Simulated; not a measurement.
S, 16 electrons, occupied as [Ne] 3s2 3p4.

Calculated with a radial shooting solver on a logarithmic mesh with Libxc functionals: scalar-relativistic Kohn-Sham, OLYP, spin-polarised, spherical densities, finite nucleus; open shells are filled with parallel spins first; Fermi nuclear charge, rms radius 3.2611 fm.

Energy parts (eV):
| part | energy |
|---|---|
| total | -10864.594 |
| kinetic | 10906.972 |
| electron-nucleus | -25904.208 |
| Hartree | 4832.622 |
| exchange-correlation | -699.979 |

Orbitals (lengths in bohr, moments of r in powers of bohr; <r^-3> diverges for s and p1/2):
| orbital | occ. | eigenvalue (eV) | <r^-3> |
|---|---|---|---|
| 1s up | 1 | -2405.699 | - |
| 1s down | 1 | -2405.430 | - |
| 2s up | 1 | -212.4300 | - |
| 2s down | 1 | -212.2524 | - |
| 2p up | 3 | -157.1360 | 81.53 |
| 2p down | 3 | -156.7935 | 81.41 |
| 3s up | 1 | -18.0133 | - |
| 3s down | 1 | -15.9099 | - |
| 3p up | 3 | -7.6231 | 5.518 |
| 3p down | 1 | -5.8117 | 5.060 |

The highest occupied level is 3p down at -5.812 eV. For comparison, the ionisation energy in NIST's Atomic Spectra Database is 10.360 eV (measured). In exact Kohn-Sham theory the highest level is minus the ionisation energy, but local and semilocal functionals leave it too shallow, through self-interaction and a potential that decays too fast; potentials with the right tail come closer. The spin density at the nucleus is 0.1163 e/bohr^3 (1s -0.2630, 2s 0.1578, 3s 0.2215).

Time and hardware: the calculation behind this took 0.12 s of wall time on one thread (processor not recorded).
